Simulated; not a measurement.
Db3+, configuration [Xe] 4f14 5d10 5f14 6s1 6p6 6d3 (not the ground configuration). All-electron calculation, scalar-relativistic Kohn-Sham, PBE, spin-polarised, spherical densities, finite nucleus; open shells are filled with parallel spins first (spin-orbit coupling, left out, can overturn this in heavy ions); Fermi nuclear charge, rms radius 5.96 fm (estimated from 0.836 A^(1/3) + 0.57 fm). Program: a radial shooting solver on a logarithmic mesh with Libxc functionals.

Local quantities along the radius. ELF = 1/(1 + alpha^2) is the electron localisation function; alpha = (tau - tau_W)/tau_unif compares the Pauli kinetic energy density with that of the uniform gas (summed over spins); r v_xc is r times the local exchange-correlation potential of spin up (hartree bohr); 4 pi r^2 rho is in e/bohr. tau is taken from the large components.

| r (bohr) | ELF | alpha | r v_xc | 4 pi r^2 rho |
|---|---|---|---|---|
| 0.00102 | 1.000 | 0.01919 | -0.2002 | 46.98 |
| 0.001372 | 0.999 | 0.02415 | -0.2298 | 64.00 |
| 0.001859 | 0.999 | 0.03215 | -0.2672 | 85.37 |
| 0.00252 | 0.998 | 0.04566 | -0.3110 | 109.6 |
| 0.003415 | 0.995 | 0.07046 | -0.3593 | 133.6 |
| 0.004629 | 0.986 | 0.1206 | -0.4083 | 152.3 |
| 0.006223 | 0.950 | 0.2282 | -0.4513 | 159.9 |
| 0.008434 | 0.809 | 0.4860 | -0.4853 | 153.9 |
| 0.01143 | 0.498 | 1.004 | -0.5085 | 140.7 |
| 0.01549 | 0.335 | 1.409 | -0.5374 | 138.6 |
| 0.02099 | 0.483 | 1.035 | -0.6443 | 164.5 |
| 0.02823 | 0.712 | 0.6362 | -0.7901 | 203.5 |
| 0.03825 | 0.720 | 0.6239 | -0.8816 | 212.2 |
| 0.05184 | 0.443 | 1.121 | -0.8886 | 179.9 |
| 0.07026 | 0.398 | 1.229 | -0.9680 | 177.4 |
| 0.09523 | 0.676 | 0.6930 | -1.201 | 211.5 |
| 0.128 | 0.572 | 0.8653 | -1.231 | 180.3 |
| 0.1735 | 0.340 | 1.393 | -1.196 | 140.1 |
| 0.2352 | 0.673 | 0.6966 | -1.495 | 161.9 |
| 0.3187 | 0.580 | 0.8507 | -1.439 | 112.5 |
| 0.4319 | 0.300 | 1.528 | -1.240 | 61.64 |
| 0.5854 | 0.647 | 0.7384 | -1.487 | 61.49 |
| 0.787 | 0.531 | 0.9396 | -1.435 | 42.10 |
| 1.067 | 0.426 | 1.160 | -1.323 | 22.53 |
| 1.446 | 0.506 | 0.9888 | -1.250 | 11.64 |
| 1.959 | 0.395 | 1.238 | -1.057 | 4.372 |
| 2.655 | 0.176 | 2.163 | -0.7527 | 1.120 |
| 3.57 | 0.039 | 4.960 | -0.5362 | 0.1924 |
| 4.838 | 0.002 | 21.61 | -0.3629 | 0.01413 |
| 6.557 | 0.000 | 242.9 | -0.1162 | 0.0002709 |

On this mesh the ELF has minima near r = 0.015, 0.060, 0.17, 0.43, 1.1 bohr, which separate the shells, and maxima near 0.033 (0.75), 0.11 (0.69), 0.27 (0.70), 0.59 (0.65), 1.4 (0.51).

Cost: the calculation behind this took 0.37 s on one thread (processor not recorded).
